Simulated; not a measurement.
Ideal-gas functions of GaH$_{5}$SeSi, SMILES `[SiH3][Se][GaH2]` at 298.15 K and 1 bar, from a frequency run at PBE0-D4/def2-TZVP.

Molar mass 181.81 g/mol, point group Cs (symmetry number 1), electronic degeneracy 1, moments of inertia 104.998, 301.233, 400.344 u Å². Harmonic wavenumbers (cm⁻¹, unscaled): 61, 91, 195, 290, 397, 451, 583, 600, 608, 727, 913, 938, 944, 1985, 2008, 2226, 2236, 2241.

Use S(trans) = R[1.5 ln M + 2.5 ln T − 1.1517]; rotational temperatures θ = 24.2544 K / I; S(rot) = R[ln(√π/σ · √(T³/θAθBθC)) + 1.5]; for each mode x = 1.438777 ν̃/T, S = R[x/(eˣ − 1) − ln(1 − e⁻ˣ)] and H = RT x/(eˣ − 1); 1 cm⁻¹ = 0.0119627 kJ/mol; R = 8.31446 J/(mol·K).

**Question.** By hand: the entropy, in J/(mol·K).

**Answer.** Translation 173.7. Rotation: θ = 0.231, 0.0805, 0.0606 K, giving 116.5. Vibration, mode by mode: 18.51, 15.22, 9.12, 6.17, 4.07, 3.32, 2.01, 1.88, 1.82, 1.15, 0.55, 0.50, 0.49, 0.01, 0.01, 0.00, 0.00, 0.00, in all 64.8. Electronic 0.0. Sum 355.0 J/(mol·K).

**Question.** By hand: H − E and G − E in kJ/mol, counted from the electronic energy.

**Answer.** Zero-point energy ½ × 17494 × 0.0119627 = 104.6; thermal vibration 10.2; translation, rotation and pV give 4 RT = 9.9. H − E = 124.7 kJ/mol, and G − E = 124.7 − 298.15 × 355.0/1000 = 18.9 kJ/mol.

Vibration gives 18 % of the entropy, 33.7 J/(mol·K) of it from the modes under 150 cm⁻¹: soft modes count most, and the harmonic formula is weakest for them.

Wall times of runs on this molecule (8 atoms): PBE0-D4/def2-TZVP relaxation, 85 s; PBE0-D4/def2-TZVP vibrational analysis, 1.8 min. They ran on 4 threads of Intel Xeon Platinum 8175M. The hosts were shared, and the program was a development build.
